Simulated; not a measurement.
`CCB(C)O` and `CB(C)O` differ in one atom or group.

PBE0-D4/def2-TZVP geometries, multiplicity 1. Each molecule was computed in one conformer, which needn't be the lowest.

```csv
property,`CCB(C)O`
HOMO energy (PBE0/def2-TZVPP) / eV,-8.13
LUMO energy (B3LYP/def2-TZVPP) / eV,0.37
HOMO energy (PBE/def2-TZVPP) / eV,-6.71
HOMO–LUMO gap (ωB97M-V/def2-TZVPP) / eV,12.44
size of the dipole moment (ωB97M-V/def2-TZVPP) / D,1.50
HOMO energy (B3LYP/def2-TZVPP) / eV,-7.94
```

Task: Give the same properties after the change, and the shifts. (An estimate is asked.)

Result: the program gave:
| property | `CB(C)O` | shift |
| --- | --- | --- |
| HOMO energy (PBE0/def2-TZVPP) / eV | -8.41 | -0.28 |
| LUMO energy (B3LYP/def2-TZVPP) / eV | 0.34 | -0.03 |
| HOMO energy (PBE/def2-TZVPP) / eV | -6.96 | -0.25 |
| HOMO–LUMO gap (ωB97M-V/def2-TZVPP) / eV | 12.69 | 0.25 |
| size of the dipole moment (ωB97M-V/def2-TZVPP) / D | 1.41 | -0.09 |
| HOMO energy (B3LYP/def2-TZVPP) / eV | -8.21 | -0.27 |

The zero-point energy changes by -76.0 kJ/mol with -9 modes. Dipoles are sizes alone; their direction can turn.

B3LYP here is the variant with VWN-RPA as its local correlation; programs differ in this.

Positive LUMOs are unbound, so they and the gaps depend on the basis.

Wall times of runs on species here (11 to 14 atoms): PBE0-D4/def2-TZVPP single point (2 runs), 3 to 3.4 s each; PBE0-D4/def2-TZVP vibrational analysis (2 runs), 3.1 to 3.3 min each. They ran on 2 to 4 threads of Arm Neoverse V2 (where recorded). Some hosts were shared with other jobs. The program was a development build.
